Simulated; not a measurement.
Co(methallyl)(CO)3 (C7H7CoO3). The state is a singlet with charge 0. Geometry PBE-D4/def2-SVP; atoms count from 1.

```csv
atom,x (Å),y (Å),z (Å)
Co1,-0.1593,0.0421,-0.9776
C2,-1.3868,-0.1295,0.7098
C3,-0.0286,0.1845,1.0330
C4,0.8753,-0.7552,1.7895
C5,0.4209,1.4263,0.4825
H6,-2.1360,0.6734,0.6337
H7,-1.7888,-1.1177,0.9857
H8,0.8222,-0.5343,2.8783
H9,0.5762,-1.8122,1.6487
H10,1.9323,-0.6452,1.4778
H11,-0.2730,2.2767,0.3984
H12,1.4845,1.6996,0.5743
C13,1.4669,0.0878,-1.6650
O14,2.5342,0.1408,-2.1180
C15,-1.1979,1.0898,-2.0163
O16,-1.8463,1.7329,-2.7303
C17,-0.5188,-1.6322,-1.4105
O18,-0.7771,-2.7277,-1.6940
```

The restricted singlet is unstable towards broken spin symmetry in Hartree–Fock (as tested in another run); at PBE0-D4/def2-TZVP this wasn't settled.

Estimate the Mulliken populations from the PBE0/def2-TZVP orbitals of the program.


| atom | charge (e) | d electrons |
| --- | --- | --- |
| Co1 | 0.19 | 7.82 |
| C2 | -0.24 | – |
| C3 | 0.09 | – |
| C4 | -0.46 | – |
| C5 | -0.24 | – |
| H6 | 0.14 | – |
| H7 | 0.14 | – |
| H8 | 0.14 | – |
| H9 | 0.14 | – |
| H10 | 0.14 | – |
| H11 | 0.14 | – |
| H12 | 0.14 | – |
| C13 | 0.00 | – |
| O14 | -0.10 | – |
| C15 | -0.04 | – |
| O16 | -0.08 | – |
| C17 | 0.00 | – |
| O18 | -0.10 | – |
Mulliken values depend strongly on the basis.

And the Mayer bond orders between heavy atoms (over 0.3)?

Co1–C2 0.58 (2.09 Å); Co1–C3 0.41 (2.02 Å); Co1–C5 0.58 (2.09 Å); Co1–C13 0.91 (1.77 Å); Co1–C15 0.84 (1.80 Å); Co1–C17 0.91 (1.77 Å); C2–C3 1.22 (1.43 Å); C3–C4 0.98 (1.51 Å); C3–C5 1.22 (1.43 Å); C13–O14 2.27 (1.16 Å); C15–O16 2.28 (1.16 Å); C17–O18 2.27 (1.16 Å).
